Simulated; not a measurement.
Question: All-electron atom: Ac6+ in [Hg] 6p3. Calculated with a radial shooting solver on a logarithmic mesh with Libxc functionals: Dirac Kohn-Sham, relativistic LDA (MacDonald-Vosko exchange, VWN5 correlation), spin-unpolarised, spherical densities, finite nucleus; open shells fill j = l - 1/2 first; Fermi nuclear charge, rms radius 5.6697 fm.

Spin-orbit splittings of the eigenvalues, e(l+1/2) - e(l-1/2), with zeta = 2 splitting/(2l+1) and mean radii in bohr:

| shell | occ. | splitting (eV) | zeta (eV) | <r> j=l-1/2 | <r> j=l+1/2 |
|---|---|---|---|---|---|
| 2p | 6 | ? | ? | 0.04856 | 0.05832 |
| 3p | 6 | 731.6 | 487.8 | 0.1460 | 0.1636 |
| 3d | 10 | 152.0 | 60.79 | 0.1413 | 0.1466 |
| 4p | 6 | 187.8 | 125.2 | 0.3375 | 0.3733 |
| 4d | 10 | 35.05 | 14.02 | 0.3715 | 0.3824 |
| 4f | 14 | 8.873 | 2.535 | 0.3760 | 0.3815 |
| 5p | 6 | 42.67 | 28.45 | 0.7478 | 0.8271 |
| 5d | 10 | 6.283 | 2.513 | 0.9379 | 0.9660 |
| 5f | 0 | 0.7028 | 0.2008 | 1.428 | 1.449 |
| 6p | 3 | 8.532 | 5.688 | 1.672 | 1.831 |

Estimate the 2p splitting.

Answer: 3200 eV (zeta = 2133 eV).

Timing: the calculation behind this took 0.17 s of wall time on one thread (processor not recorded).
